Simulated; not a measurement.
A set of 12 reactions (isomerisation), with CCSD(T)/CBS values in kJ/mol:

```tsv
reaction	ΔE
`B[SiH2]CS` → `CB([SiH3])S`	-177.1
`BO[CH2][AlH2]` → `B[O][AlH][CH3]`	-260.7
`CB(N)F` → `NBCF`	229.7
`[F][AlH][S][SiH3]` → `F[SiH2][S][AlH2]`	47.0
`CCC#CF` → `CC#CCF`	-68.8
`N=C(N)[SiH3]` → `N[SiH]1CN1`	-67.6
`BC(C)=S` → `CBC=S`	-9.0
`CCC(=O)S` → `C/C(S)=C/O`	72.0
`CN=O` → `C=NO`	-55.6
`C=CB(O)[SeH]` → `CB(O)C=[Se]`	49.3
`O[SiH](F)[SiH2]F` → `O[Si](F)(F)[SiH3]`	-48.4
`O[Si]1([SiH3])CC1` → `C1C[SiH2][SiH2]O1`	-43.9
```

Program: an electronic-structure code. Geometries: PBE0-D4/def2-TZVP. ΔE: electronic, gas phase. CCSD(T)/CBS adds triple-zeta CCSD(T) − MP2 to the extrapolated MP2 energy (def2 sets, frozen cores). Small cases extrapolate CCSD(T) itself. Functionals use def2-TZVPP. B3LYP here is the variant with VWN-RPA as its local correlation; programs differ in this. For Se outer-core shells are correlated without core-valence functions, which leaves a few kJ/mol of doubt a bond. Scalar relativity is left out up to krypton. Each species was taken in one conformer, which may not be the lowest. Close contacts that the SMILES don't draw, and that count in the energies: S···B 2.13 Å in `BC(C)=S`.

Problem. Give the mean, mean absolute and largest difference (level minus CCSD(T)/CBS, kJ/mol) for: PBE-D4, r2SCAN-D4, B3LYP-D4, ωB97M-V, B2PLYP, PBE0, B3LYP, HF/def2-TZVPP, MP2/def2-TZVPP, SCS-MP2/def2-TZVPP, CCSD(T)/def2-TZVPP, HF/def2-QZVPP, MP2/def2-QZVPP, MP2/CBS(def2). (Estimate.)

Solution. The program gave:
| level | mean | mean absolute | largest |
| --- | --- | --- | --- |
| PBE-D4 | 3.5 | 7.5 | 17.3 |
| r2SCAN-D4 | 1.4 | 4.7 | 12.3 |
| B3LYP-D4 | 2.0 | 4.7 | 19.3 |
| ωB97M-V | 1.3 | 2.7 | 6.3 |
| B2PLYP | 1.5 | 3.0 | 11.3 |
| PBE0 | 2.2 | 4.4 | 8.7 |
| B3LYP | 2.3 | 4.5 | 18.8 |
| HF/def2-TZVPP | 3.8 | 10.5 | 21.9 |
| MP2/def2-TZVPP | 0.3 | 3.6 | 8.2 |
| SCS-MP2/def2-TZVPP | 1.5 | 2.3 | 8.0 |
| CCSD(T)/def2-TZVPP | 1.3 | 2.4 | 8.1 |
| HF/def2-QZVPP | 3.7 | 10.4 | 21.7 |
| MP2/def2-QZVPP | -0.5 | 4.2 | -10.6 |
| MP2/CBS(def2) | -1.0 | 4.7 | -13.3 |

The largest T1 diagnostic in the set is 0.019, for `BC(C)=S` (customary mark 0.02).

CCSD(T)/CBS is a level of theory with its own doubt, and the functionals carry their triple-zeta basis error, so these figures describe this set and don't rank the functionals.

Wall-clock times of runs on species here (6 to 13 atoms): PBE-D4/def2-TZVPP single point (24 runs), 0.5 to 5.5 s each on 2 to 4 threads; r2SCAN-D4/def2-TZVPP single point (24 runs), 1.1 to 10 s each on 2 to 4 threads; PBE0-D4/def2-TZVP relaxation (24 runs), 3.7 s to 1.7 min each on 2 to 4 threads, plus one NVIDIA H100 GPU for one of the runs; PBE0-D4/def2-TZVP vibrational analysis (19 runs), 13 s to 4.5 min each on 2 to 4 threads, plus one NVIDIA H100 GPU for one of the runs. They ran on various AMD EPYC, Arm Neoverse and Intel Xeon processors (where recorded). Some hosts and some GPUs were shared, and the program was a development build.
